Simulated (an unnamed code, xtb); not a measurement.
One start relaxed at several levels (xtb for GFN2-xTB, else the unnamed code in def2-TZVP; the unnamed code runs unrestricted): C2H7Si (intended: SMILES C[SiH]C), every atom displaced at random, sigma 0.10 A.

```xyz
10

C      0.0226    -0.9969     1.1329
Si     0.8999     0.0309    -0.1503
C     -0.2657     1.1599    -1.0876
H     -1.0977    -1.3637     0.9362
H      0.4758    -1.9084     1.7683
H     -0.2325    -0.4208     2.0534
H      1.8619    -0.7595    -0.9348
H     -0.8767     0.5285    -1.7773
H      0.2018     2.2119    -1.6338
H     -0.9894     1.5179    -0.3073
```
Charge 0, spin multiplicity 2.

Bonds are judged by distance (1.2 times the sum of covalent radii, 1.32 for bridging hydrogen, 1.5 where pieces are held stiffly; atoms across a flat four-ring of two O, N, S or halogen bridges, and doubly bridged s-block atoms, are not joined).

The multiplicity alone is fixed; the levels may sit in different spatial states.

| level | first stationary point | lowering from it (kcal/mol) | final structure | point group | C–Si bonds (Å) | C–H bonds (Å) | Si–H bonds (Å) | lowest mode (cm⁻¹) | rough cost (core-s, shared machine) |
|---|---|---|---|---|---|---|---|---|---|
| GFN2-xTB | minimum | 0.0 | same bonds | Cs | 1.900 | 1.086 to 1.089 | 1.467 | 110 | - |
| PBE | minimum | 0.0 | same bonds | Cs | 1.890 | 1.099 to 1.103 | 1.505 | 134 | 300 |
| B3LYP (VWN5) | minimum | 0.0 | same bonds | Cs | 1.887 | 1.092 to 1.095 | 1.493 | 138 | 400 |

GFN2-xTB: This xTB method has no spin polarisation; the multiplicity only sets the occupations.
PBE, B3LYP (VWN5): At the end point <S²> = 0.75.
